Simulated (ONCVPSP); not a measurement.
## Cutoff test, Sc, ONCV

scandium (Sc), optimised norm-conserving Vanderbilt (ONCV), made with ONCVPSP 4.0.1 (PBEsol, scalar-relativistic). Core [Ar], reference 3d1 4s2. Waves: 4s: rc 2.90 bohr, ncon 3, nbas 5, qcut 2.1 1/bohr, 1 projector; p scattering state at 0.23 Ha: rc 2.30 bohr, ncon 3, nbas 7, qcut 3.5 1/bohr, 1 projector; 3d: rc 2.75 bohr, ncon 5, nbas 9, qcut 5.3 1/bohr, 3 projectors, debl 3 Ha. Local part: polynomial inside 1.50 bohr (lpopt 4, dvloc0 3 Ha). Core correction: none.

Q: For each optimised wave give the share of its norm inside rc, the residual kinetic energy above qcut (Ha) and the cutoffs (Ha) for errors of 10, 1, 0.1 and 0.01 mHa per electron.

A:

```
         wave  norm inside rc  residual KE  10 mHa  1 mHa  0.1 mHa  0.01 mHa
           4s           0.301      8.8e-04     1.2    2.3      5.2       8.8
p projector 1           0.219      2.4e-03     2.3   15.4     42.0      90.9
           3d           0.822      1.0e-04    10.2   12.2     14.8      36.6
d projector 2           0.239      1.1e-02    14.4   42.4     50.5      54.9
d projector 3           0.166      1.6e-01    38.4   59.8     65.2      75.3
```

The occupied waves need 12 Ha and 15 Ha for 1 and 0.1 mHa. The cutoffs count occupied waves only; projector 3 of the d channel, the hardest unoccupied one, needs 60 Ha at the loose tolerance. Note: no bound ghost flagged; GHOST(+) flagged for s at 11.3 eV.

The ONCVPSP run behind this took 3.1 s (wall time) on one thread (processor not recorded).
